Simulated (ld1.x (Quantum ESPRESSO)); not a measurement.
Scattering properties, TM potential for oxygen

ld1.x (Quantum ESPRESSO) 7.5 input, shortened:

```
&input
   title='O', zed=8., rel=1, dft='PBESOL', iswitch=3,
   config='[He] 2s2 2p4'
 /
 &inputp
   pseudotype=2, tm=.true., lloc=0,
   nlcc=.true., rcore=0.55
 /
2
2P  2  1   4.00   0.00  2.15  2.15  0.0
2S  1  0   2.00   0.00  0.60  0.60  0.0
 &test
   configts(1)='2s2 2p4'
 /
```

The phase is arctan(r·u′/u) with u = r·R(r), unwrapped; energies in Ry, scanned from -4 to 5 Ry. A pole is an energy at which the radial function vanishes at the test radius. The pseudo phase is shifted by a multiple of π to meet the all-electron one at the reference energy, and phase errors are pseudo minus all-electron; the curves can meet again beyond the range given. Levels narrower than the energy grid can be missing from the lists of poles.

Problem. For each channel, where are the poles, and over which energies does the pseudopotential scatter like the atom?

Solution.

| channel | radius (bohr) | reference energy (Ry) | poles, all-electron | poles, pseudo | unbroken range about the reference energy with phases within 0.05 rad | phase error 1 Ry above the reference energy (rad) |
| --- | --- | --- | --- | --- | --- | --- |
| s | 2.34 | -1.75 | -1.55 | -1.55 | the whole range | -0.000 |
| p | 2.34 | -0.66 | -0.37 | -0.37 | below 1.1 | +0.011 |

Phases in the p channel:

```
E (Ry)  all-electron  pseudo
 -4.00         1.353   1.353
 -3.52         1.337   1.337
 -3.04         1.316   1.317
 -2.56         1.288   1.289
 -2.08         1.246   1.248
 -1.60         1.169   1.171
 -1.12         0.928   0.932
 -0.64        -1.127  -1.127
 -0.16        -1.693  -1.689
  0.32        -1.843  -1.832
  0.80        -1.979  -1.954
  1.28        -2.193  -2.127
  1.76        -2.671  -2.463
  2.24        -3.582  -3.180
  2.72        -4.171  -3.925
  3.20        -4.414  -4.277
  3.68        -4.537  -4.443
  4.16        -4.612  -4.538
  4.64        -4.665  -4.599
```

The calculation behind this took 2.9 s on one thread (processor not recorded).
